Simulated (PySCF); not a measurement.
How methods differ on the ionisation energy of Am⁵⁴⁺

Am⁵⁴⁺ [Kr] 4d5 (6S) → Am⁵⁵⁺ [Kr] 4d4 (5D), as a difference of total energies. All numbers are calculated (PySCF 2.14, scalar relativity by spin-free X2C-1e, in an even-tempered Gaussian basis (18 s from 7.4 bohr⁻², ratio 2.5; 14 p from 9.7 bohr⁻², ratio 2.5; 8 d from 9.7 bohr⁻², ratio 2.5; 4 f from 43 bohr⁻², ratio 2.7; 3 g from 65 bohr⁻², ratio 2.7)). The calculations carry no spin-orbit coupling.

| method | ionisation energy (eV) |
| --- | --- |
| UHF | 3294.0 |
| MN15 | 3290.3 |
| BP86 | 3293.4 |

Spin-orbit coupling is strong in these open shells (close to jj coupling). The scalar numbers leave it out and a first-order estimate fails, so it can dominate the gap to the real levels.

Breit and QED terms and the two-electron picture change are absent.

For comparison: 3251 ± 5 eV (theoretical estimate listed by NIST; NIST Atomic Spectra Database, ionization energies).
